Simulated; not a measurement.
Computed with an electronic-structure code on PBE0-D4/def2-TZVP structures; ΔE is electronic, products minus reactants. CCSD(T)/CBS adds triple-zeta CCSD(T) − MP2 to the extrapolated MP2 energy (def2 sets, frozen cores). This one scheme is used for every species. Functionals use def2-TZVPP. Each species was taken in one conformer, which may not be the lowest.

Reaction (ligand exchange at the Al–C bond): `[OH][AlH][CH2]N[SiH3]` + NH₃ → `[NH2][AlH][OH]` + `CN[SiH3]`

`[OH][AlH][CH2]N[SiH3]`:

```xyz
13

O    -2.137    1.443   -0.639
Al   -1.475    0.325    0.462
C    -0.408   -1.205   -0.245
N     0.918   -0.700   -0.622
Si    1.607    0.490    0.378
H    -1.889    1.469   -1.562
H    -2.021    0.414    1.944
H    -0.921   -1.587   -1.137
H    -0.355   -2.041    0.466
H     1.495   -1.336   -1.153
H     0.399    1.329    0.755
H     2.185    0.067    1.686
H     2.602    1.330   -0.333
```

NH₃:

```xyz
4

N    -0.208   -0.117    0.150
H     0.696   -0.502    0.395
H    -0.333   -0.263   -0.844
H    -0.156    0.883    0.299
```

`[NH2][AlH][OH]`:

```xyz
7

N     0.929    0.695   -0.663
Al   -0.044   -0.434    0.274
O    -1.686   -0.049    0.472
H     0.585    1.543   -1.085
H     1.910    0.579   -0.851
H     0.600   -1.738    0.890
H    -2.295   -0.597    0.963
```

`CN[SiH3]`:

```xyz
10

C    -0.338   -0.513   -1.255
N     0.146    0.523   -0.368
Si    0.342    0.292    1.321
H     0.017   -0.349   -2.276
H     0.053   -1.482   -0.933
H    -1.433   -0.595   -1.285
H    -0.051    1.456   -0.692
H     1.224   -0.887    1.539
H    -0.919    0.029    2.081
H     0.961    1.526    1.869
```

```json
{"species": "`[OH][AlH][CH2]N[SiH3]`", "ωB97X-V energy (Eh)": "-704.82577"}
{"species": "NH₃", "ωB97X-V energy (Eh)": "-56.56247"}
{"species": "`[NH2][AlH][OH]`", "ωB97X-V energy (Eh)": "-374.88713"}
{"species": "`CN[SiH3]`", "ωB97X-V energy (Eh)": "-386.54071"}
```

**Question.** Work out ΔE.

**Answer.** ΔE = (-374.88713) + (-386.54071) − (-704.82577) − (-56.56247) = -0.03960 Eh = -104.0 kJ/mol. CCSD(T)/CBS gives -103.9 kJ/mol.

Largest T1 diagnostic among the species: 0.012.

The D4 term adds +9.1 kJ/mol with B3LYP and +5.2 kJ/mol with PBE0; it sums over pairs of atoms, weighted by their polarisabilities, and B3LYP, whose exchange is more repulsive, gets the larger term. From PBE to PBE0 (25 % exact exchange), in def2-TZVPP and without D4, ΔE moves by −3.7 kJ/mol.

B3LYP here is the variant with VWN-RPA as its local correlation; programs differ in this.

Wall-clock times of runs on species here (4 to 13 atoms): PBE0-D4/def2-TZVPP single point (4 runs), 0.46 to 5.5 s each on 2 to 4 threads; wB97X-V/def2-TZVPP single point (4 runs), 1.9 to 12 s each on 2 to 4 threads; PBE0-D4/def2-TZVP relaxation (4 runs), 2.4 to 68 s each on 2 to 4 threads; CCSD(T)/def2-TZVPP single point (4 runs), 1.6 s to 4.9 min each on 2 to 4 threads; PBE0-D4/def2-TZVP vibrational analysis (3 runs), 7.5 s to 2.8 min each on 2 threads. They ran on AMD EPYC 7R13 or Arm Neoverse V1 (where recorded). Some hosts were shared with other jobs. The program was a development build.
